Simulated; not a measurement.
Q: Dipole-allowed excitations along the series with 68 electrons in [Xe] 4f14. Calculated with a radial shooting solver on a logarithmic mesh with Libxc functionals: scalar-relativistic Kohn-Sham, exchange-only LDA, spin-polarised, spherical densities, finite nucleus; Fermi nuclear charge, rms radius of each element as measured or else 0.836 A^(1/3) + 0.57 fm. Time-dependent linear response with the Hartree and adiabatic exchange-only LDA kernel, continuum included through the Sternheimer equations, no spin-orbit coupling, so fine structure and intercombination lines are absent. Lines are the poles of the dipole polarisability below minus the highest occupied eigenvalue, found on a grid refined at the orbital gaps; the lowest seven at most are given, and weak or close lines can be missed. The first line takes the name of the lowest orbital gap if no other gap lies below it; otherwise a line is named after a gap within 0.6 % of it, if that gap stands alone.

| species | -e(HOMO) (eV) | lowest orbital gap (eV) | first line (eV) | f | static alpha (bohr^3) |
|---|---|---|---|---|---|
| Ac21+ | 589.57 | 5p-5d 109.96 | 128.99 (5p-5d) | 5.34 | 0.3065 |
| Th22+ | 631.49 | 5p-5d 114.82 | 134.46 (5p-5d) | 5.33 | 0.2804 |

Estimate the first line of Ra20+, its oscillator strength and the static polarisability.

A: 123.59 eV (5p-5d), f = 5.34, alpha = 0.3359 bohr^3.

Timing: 3 timed runs behind this needed 17 to 23 s of wall time each, on one thread (processor not recorded).
